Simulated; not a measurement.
The sulfur ion S3+, configuration [Ne] 3s1 3p1 3d1 (not the ground configuration). All-electron calculation, scalar-relativistic Kohn-Sham, PBEsol, spin-polarised, spherical densities, finite nucleus; open shells are filled with parallel spins first; Fermi nuclear charge, rms radius 3.2611 fm. Program: a radial shooting solver on a logarithmic mesh with Libxc functionals.

Local quantities along the radius. ELF = 1/(1 + alpha^2) is the electron localisation function; alpha = (tau - tau_W)/tau_unif compares the Pauli kinetic energy density with that of the uniform gas (summed over spins); r v_xc is r times the local exchange-correlation potential of spin up (hartree bohr). tau is taken from the large components.

| r (bohr) | ELF | alpha | r v_xc |
|---|---|---|---|
| 0.005747 | 1.000 | 0.01104 | -0.09426 |
| 0.007306 | 1.000 | 0.01174 | -0.1131 |
| 0.009362 | 1.000 | 0.01277 | -0.1369 |
| 0.0119 | 1.000 | 0.01422 | -0.1649 |
| 0.01513 | 1.000 | 0.01634 | -0.1983 |
| 0.01939 | 1.000 | 0.01968 | -0.2386 |
| 0.02465 | 0.999 | 0.02480 | -0.2831 |
| 0.03133 | 0.999 | 0.03333 | -0.3317 |
| 0.04015 | 0.998 | 0.04925 | -0.3840 |
| 0.05104 | 0.994 | 0.07960 | -0.4326 |
| 0.06489 | 0.979 | 0.1451 | -0.4739 |
| 0.08315 | 0.913 | 0.3083 | -0.5021 |
| 0.1057 | 0.673 | 0.6973 | -0.5122 |
| 0.1344 | 0.328 | 1.432 | -0.5103 |
| 0.1722 | 0.228 | 1.841 | -0.5280 |
| 0.2189 | 0.396 | 1.234 | -0.6277 |
| 0.2783 | 0.690 | 0.6698 | -0.7455 |
| 0.3566 | 0.838 | 0.4399 | -0.8349 |
| 0.4533 | 0.862 | 0.4007 | -0.8583 |
| 0.5809 | 0.765 | 0.5543 | -0.7998 |
| 0.7385 | 0.360 | 1.334 | -0.6895 |
| 0.9388 | 0.149 | 2.394 | -0.6149 |
| 1.203 | 0.448 | 1.110 | -0.7849 |
| 1.529 | 0.659 | 0.7188 | -0.8600 |
| 1.944 | 0.548 | 0.9084 | -0.8127 |
| 2.491 | 0.248 | 1.740 | -0.6312 |
| 3.167 | 0.053 | 4.242 | -0.4572 |
| 4.026 | 0.006 | 12.49 | -0.3770 |
| 5.16 | 0.000 | 50.71 | -0.2424 |
| 6.559 | 0.000 | 318.9 | -0.1019 |

On this mesh the ELF has minima near r = 0.17, 0.94 bohr, which separate the shells, and maxima near 0.45 (0.86), 1.5 (0.66).

Self-consistent cycle (total energy in hartree, residual of the potential): 1: -393.246951, 5e+00; 2: -394.368521, 3e+00; 3: -394.998865, 1e-01; 4: -395.000271, 7e-02; 5: -395.000609, 2e-02; 6: -395.000644, 3e-04; 7: -395.000644, 1e-04; 8: -395.000644, 5e-06; 9: -395.000644, 3e-06; 10: -395.000644, 8e-08; 11: -395.000644, 3e-08; 12: -395.000644, 3e-08; 13: -395.000644, 8e-09; 14: -395.000644, 3e-10.

Timing: the run behind this took 0.1 s of wall time on one thread of Arm Neoverse V2. The host was shared, so the time is rough.
